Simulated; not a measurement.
Molecule: fluoro(trimethyl)germane, C₃H₉FGe (charge 0, singlet). 
Structure (B3LYP-D3(BJ)/def2-TZVP minimum search):
```
Ge
F 1 1.7710
C 1 1.9544 2 105.16
H 3 1.0897 1 110.08 2 -59.97
H 3 1.0897 4 108.81 1 -120.71
H 3 1.0911 4 108.73 5 -118.27
C 1 1.9544 2 105.16 3 120.00
H 7 1.0897 1 110.08 2 59.97
H 7 1.0897 8 108.81 1 120.71
H 7 1.0911 8 108.73 9 118.27
C 1 1.9544 2 105.16 7 120.00
H 11 1.0897 1 110.08 2 -59.97
H 11 1.0897 12 108.81 1 -120.71
H 11 1.0911 12 108.73 13 -118.27
```

Total electronic energies in hartree. Correlated levels leave the core frozen unless marked. Spin-orbit coupling is left out. Frozen are the shells of the preceding noble gas and the d and f shells that filled before the atom's block. No relativistic terms. CBS(X,Y): correlation extrapolated as X^-3; Hartree-Fock from the larger set. The bracket is a focal-point correction in the basis named.

```
level                                                     program  energy (Eh)
-------------------------------------------------  --------------  -----------
HF/cc-pVTZ                                                unnamed  -2293.84074
HF/cc-pVQZ                                                unnamed  -2293.86165
RI-HF/cc-pVQZ                                             unnamed  -2293.86157
SVWN5/def2-TZVPD                                          unnamed          ___
B3LYP-D4/def2-TZVPD                               unnamed + dftd4  -2296.81579
PBE0-D3(BJ)/def2-TZVP                             unnamed + dftd3          ___
wB97X-V/def2-TZVPD                                        unnamed  -2296.48921
RPA@PBE/cc-pVQZ                                           unnamed  -2295.42494
MP2/cc-pVTZ                                               unnamed  -2294.75201
SCS-MP2/aug-cc-pVTZ                                       unnamed  -2294.77865
CCSD/CBS(cc-pVTZ,cc-pVQZ)                                 unnamed   -2294.9177
CCSD(T)/6-31G*                                            unnamed  -2294.14445
CCSD(T)/cc-pVDZ                                           unnamed  -2294.49168
RI-MP2/CBS(cc-pVTZ,cc-pVQZ)+[CCSD(T)-MP2]/cc-pVDZ         unnamed   -2294.9649
CCSD(T)/CBS(cc-pVTZ,cc-pVQZ)                              unnamed   -2294.9588
```

### Question
Some entries are withheld; supply them.

### Answer

- SVWN5/def2-TZVPD, energy (Eh): -2291.81143
- PBE0-D3(BJ)/def2-TZVP, energy (Eh): -2296.24205
